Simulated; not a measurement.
Ar+, 17 electrons, occupied as [Ne] 3s2 3p5. Method: Dirac Kohn-Sham, PBE, spin-unpolarised, spherical densities, finite nucleus; open shells are shared between the two j in proportion to 2j + 1; Fermi nuclear charge, rms radius 3.4274 fm; computed with a radial shooting solver on a logarithmic mesh with Libxc functionals.

Unscreened Slater integrals over Kohn-Sham orbitals (cm^-1). Large and small components are both included.

integral,value
"F0(3p3/2,3p3/2)",127790
"F2(3p3/2,3p3/2)",63942
"F0(3p3/2,3p1/2)",128120
"G2(3p3/2,3p1/2)",64092
"F0(3p3/2,3s1/2)",135490
"G1(3p3/2,3s1/2)",89436
"F0(3p3/2,2p3/2)",175050
"F2(3p3/2,2p3/2)",30060
"G0(3p3/2,2p3/2)",11819
"G2(3p3/2,2p3/2)",11924
"F0(3p1/2,3p1/2)",128450
"F0(3p1/2,3s1/2)",135880
"G1(3p1/2,3s1/2)",89788
"F0(3p1/2,2p3/2)",175880
"G2(3p1/2,2p3/2)",11955
"F0(3s1/2,3s1/2)",144670
"F0(3s1/2,2p3/2)",192840
"G1(3s1/2,2p3/2)",14467
"F0(2p3/2,2p3/2)",533130
"F2(2p3/2,2p3/2)",248110

Time and hardware: the calculation behind this took 0.08 s (wall time) on one thread of Arm Neoverse N1. The host was shared with other jobs.
